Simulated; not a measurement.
Reaction (redistribution): `[AlH2][CH]1O[SiH2]1` + `CN(C)[SiH3]` → `C[N](C)[AlH2]` + `[SiH3]C1O[SiH2]1`

Calculated with an electronic-structure code (gas phase, PBE0-D4/def2-TZVP geometries, no zero-point term in ΔE). CCSD(T)/CBS is the MP2 limit (def2-TZVPP, def2-QZVPP) plus CCSD(T) − MP2 in def2-TZVPP, frozen cores. This one scheme is used for every species.

`[AlH2][CH]1O[SiH2]1`:

Cartesian coordinates in Å:
```
Al -1.584 -0.566 0.517
C -0.292 0.557 -0.385
O 0.521 -0.023 -1.502
Si 1.486 0.193 -0.178
H -1.506 -2.138 0.331
H -2.611 0.123 1.512
H -0.484 1.620 -0.551
H 1.967 -1.027 0.506
H 2.503 1.262 -0.251
```

`CN(C)[SiH3]`:

Cartesian coordinates in Å:
```
C 1.060 1.009 -0.154
N 0.093 -0.003 0.193
C 0.584 -1.350 0.043
Si -1.591 0.334 0.149
H 1.364 0.962 -1.211
H 1.967 0.896 0.454
H 0.656 2.006 0.035
H 1.483 -1.500 0.654
H 0.848 -1.593 -0.998
H -0.167 -2.070 0.375
H -2.207 0.344 -1.216
H -1.804 1.682 0.738
H -2.288 -0.715 0.939
```

`C[N](C)[AlH2]`:

Z-matrix (Å, degrees):
```
C
N 1 1.443
H 1 1.093 2 110.8
H 1 1.099 2 111.6 3 120.1
H 1 1.099 2 111.5 3 -120.1
C 2 1.443 1 112.3 3 180.0
Al 2 1.772 1 123.8 3 -0.0
H 6 1.099 2 111.6 1 -59.9
H 6 1.093 2 110.8 1 -180.0
H 6 1.099 2 111.5 1 59.9
H 7 1.584 2 117.4 1 180.0
H 7 1.584 2 117.4 1 0.0
```

`[SiH3]C1O[SiH2]1`:

```xyz
10

Si   -1.542   -0.002    0.215
C     0.261    0.376    0.512
O     0.902    1.180   -0.574
Si    1.601   -0.322   -0.485
H    -2.010   -0.940    1.271
H    -2.373    1.230    0.258
H    -1.694   -0.641   -1.119
H     0.527    0.756    1.500
H     1.339   -1.258   -1.598
H     2.989   -0.378    0.020
```

| species | CCSD(T)/CBS(def2) energy (Eh) |
| --- | --- |
| `[AlH2][CH]1O[SiH2]1` | -647.28064 |
| `CN(C)[SiH3]` | -425.29981 |
| `C[N](C)[AlH2]` | -377.63984 |
| `[SiH3]C1O[SiH2]1` | -694.95845 |

Q: Work out ΔE.

A: ΔE = (-377.63984) + (-694.95845) − (-647.28064) − (-425.29981) = -0.01784 Eh = -11.2 kcal/mol.

Largest T1 diagnostic among the species: 0.014.

In def2-TZVPP, CCSD(T) changes the Hartree–Fock value by −1.5 kcal/mol (the triples alone add −0.2 kcal/mol) and MP2 changes it by −1.4 kcal/mol. Leaving LDA and LC-ωPBE aside and taking each functional with its dispersion term where it has one, the values, not all of them listed here, spread over 0.9 kcal/mol, from BLYP-D4 to BHLYP-D4.

Wall-clock times of runs on species here (9 to 13 atoms): BLYP-D4/def2-TZVPP single point (4 runs), 1.3 to 4.5 s each on 2 to 4 threads; LC-wPBE/def2-TZVPP single point (3 runs), 3 to 5.5 s each on 2 threads; BHLYP-D4/def2-TZVPP single point (4 runs), 1.9 to 6 s each on 2 to 4 threads; MP2/def2-QZVPP single point (3 runs), 16 to 23 s each on 2 to 4 threads; PBE0-D4/def2-TZVP relaxation (4 runs), 14 to 43 s each on 2 to 4 threads; PBE0-D4/def2-TZVP vibrational analysis (4 runs), 97 s to 5.2 min each on 2 to 4 threads. They ran on various AMD EPYC, Arm Neoverse and Intel Xeon processors (where recorded). Some hosts were shared, and the program was a development build.
